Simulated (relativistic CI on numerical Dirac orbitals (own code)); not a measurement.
# Inner-shell lines of Xe49+

Computed by Dirac-Coulomb-Breit CI, KLI orbitals optimised for each configuration, model QED (radiative potential, 1s self-energy scaled to tabulated hydrogen-like ionisation energies), unscaled Slater integrals (own radial code, finite nucleus).

CI space: 1s2.2s2.2p, 1s.2s2.2p2, 1s.2s2.2p.3p, 1s2.2s.2p2, 1s.2s.2p3, 1s.2s.2p2.3p. Levels of other configurations are missing.

The table holds the strongest lines. The upper levels have an inner-shell vacancy. Auger decay, open to those above the ionisation limit, is not computed, and radiative decays to configurations outside the model are missing too. Absolute energies can be off by a few tenths of a per cent, so close lines can change order. LS names give the leading component, which can be well under half, for lower levels too. Brackets number the levels in order of energy.

| λ (Å) | Upper | Lower | A (s⁻¹) | gA (s⁻¹) |
| --- | --- | --- | --- | --- |
| 0.414684 | 1s.2s.2p3 4P°_5/2 [16] | 1s2.2s.2p2 2D_5/2 [5] | 1.64e+15 | 9.82e+15 |
| 0.414259 | 1s.2s.2p3 4D°_7/2 [24] | 1s2.2s.2p2 4P_5/2 [8] | 2.86e+15 | 2.29e+16 |
| 0.414237 | 1s.2s.2p3 4P°_5/2 [16] | 1s2.2s.2p2 4P_3/2 [4] | 2.23e+15 | 1.34e+16 |
| 0.41416 | 1s.2s.2p3 4P°_3/2 [28] | 1s2.2s.2p2 2S_1/2 [9] | 2.81e+15 | 1.12e+16 |
| 0.414062 | 1s.2s.2p3 4D°_1/2 [18] | 1s2.2s.2p2 2D_3/2 [6] | 3.62e+15 | 7.24e+15 |
| 0.413967 | 1s.2s2.2p2 2D_5/2 [13] | 1s2.2s2.2p 2P°_3/2 [3] | 3.07e+15 | 1.84e+16 |
| 0.413935 | 1s.2s2.2p2 4P_1/2 [11] | 1s2.2s2.2p 2P°_1/2 [1] | 4.47e+15 | 8.94e+15 |
| 0.413907 | 1s.2s.2p3 2D°_3/2 [30] | 1s2.2s.2p2 2P_3/2 [10] | 2.79e+15 | 1.11e+16 |
| 0.413833 | 1s.2s.2p3 4D°_3/2 [17] | 1s2.2s.2p2 2D_5/2 [5] | 2.06e+15 | 8.24e+15 |
| 0.413799 | 1s.2s.2p3 4S°_3/2 [25] | 1s2.2s.2p2 4P_5/2 [8] | 2.20e+15 | 8.81e+15 |
| 0.413556 | 1s.2s.2p3 2D°_5/2 [32] | 1s2.2s.2p2 2P_3/2 [10] | 1.98e+15 | 1.19e+16 |
| 0.412911 | 1s.2s.2p3 2P°_3/2 [19] | 1s2.2s.2p2 2D_5/2 [5] | 2.23e+15 | 8.91e+15 |
| 0.409541 | 1s.2s.2p3 4D°_7/2 [24] | 1s2.2s.2p2 2D_5/2 [5] | 2.06e+15 | 1.65e+16 |
| 0.40953 | 1s.2s.2p3 6S°_5/2 [22] | 1s2.2s.2p2 4P_3/2 [4] | 2.03e+15 | 1.22e+16 |
| 0.409178 | 1s.2s.2p3 4D°_3/2 [17] | 1s2.2s.2p2 4P_1/2 [2] | 5.60e+15 | 2.24e+16 |
| 0.409033 | 1s.2s.2p3 2P°_3/2 [35] | 1s2.2s.2p2 2S_1/2 [9] | 3.04e+15 | 1.22e+16 |
| 0.40891 | 1s.2s.2p3 2S°_1/2 [29] | 1s2.2s.2p2 2P_1/2 [7] | 5.66e+15 | 1.13e+16 |
| 0.408909 | 1s.2s.2p3 2S°_1/2 [29] | 1s2.2s.2p2 2D_3/2 [6] | 4.20e+15 | 8.40e+15 |
| 0.408885 | 1s.2s2.2p2 4P_5/2 [20] | 1s2.2s2.2p 2P°_3/2 [3] | 1.86e+15 | 1.12e+16 |
| 0.40886 | 1s.2s.2p3 2D°_3/2 [30] | 1s2.2s.2p2 2D_3/2 [6] | 5.88e+15 | 2.35e+16 |
| 0.408773 | 1s.2s2.2p2 2P_1/2 [14] | 1s2.2s2.2p 2P°_1/2 [1] | 7.01e+15 | 1.40e+16 |
| 0.408732 | 1s.2s.2p3 4P°_5/2 [34] | 1s2.2s.2p2 4P_5/2 [8] | 5.14e+15 | 3.08e+16 |
| 0.408715 | 1s.2s.2p3 4D°_1/2 [18] | 1s2.2s.2p2 4P_1/2 [2] | 5.83e+15 | 1.17e+16 |
| 0.40869 | 1s.2s.2p3 2D°_5/2 [27] | 1s2.2s.2p2 2D_5/2 [5] | 6.97e+15 | 4.18e+16 |
| 0.408655 | 1s.2s.2p3 4S°_3/2 [25] | 1s2.2s.2p2 4P_3/2 [4] | 7.79e+15 | 3.12e+16 |
| 0.408613 | 1s.2s.2p3 2D°_3/2 [31] | 1s2.2s.2p2 2P_1/2 [7] | 2.92e+15 | 1.17e+16 |
| 0.408536 | 1s.2s2.2p2 2D_3/2 [15] | 1s2.2s2.2p 2P°_1/2 [1] | 6.21e+15 | 2.49e+16 |
| 0.408518 | 1s.2s.2p3 2D°_5/2 [32] | 1s2.2s.2p2 2D_3/2 [6] | 1.91e+15 | 1.14e+16 |
| 0.408517 | 1s.2s.2p3 2P°_1/2 [36] | 1s2.2s.2p2 2P_3/2 [10] | 9.18e+15 | 1.84e+16 |
| 0.408441 | 1s.2s.2p3 4P°_3/2 [28] | 1s2.2s.2p2 2D_5/2 [5] | 3.95e+15 | 1.58e+16 |
| 0.408332 | 1s.2s2.2p2 2P_3/2 [21] | 1s2.2s2.2p 2P°_3/2 [3] | 9.84e+15 | 3.94e+16 |
| 0.40826 | 1s.2s.2p3 4P°_1/2 [26] | 1s2.2s.2p2 4P_3/2 [4] | 4.59e+15 | 9.17e+15 |
| 0.408215 | 1s.2s.2p3 2P°_3/2 [37] | 1s2.2s.2p2 2P_3/2 [10] | 4.50e+15 | 1.80e+16 |
| 0.408062 | 1s.2s2.2p2 2S_1/2 [23] | 1s2.2s2.2p 2P°_3/2 [3] | 5.05e+15 | 1.01e+16 |
| 0.408032 | 1s.2s.2p3 2P°_3/2 [35] | 1s2.2s.2p2 4P_5/2 [8] | 6.91e+15 | 2.76e+16 |

Cost: the calculation behind this took 0.34 s on one thread (processor not recorded).
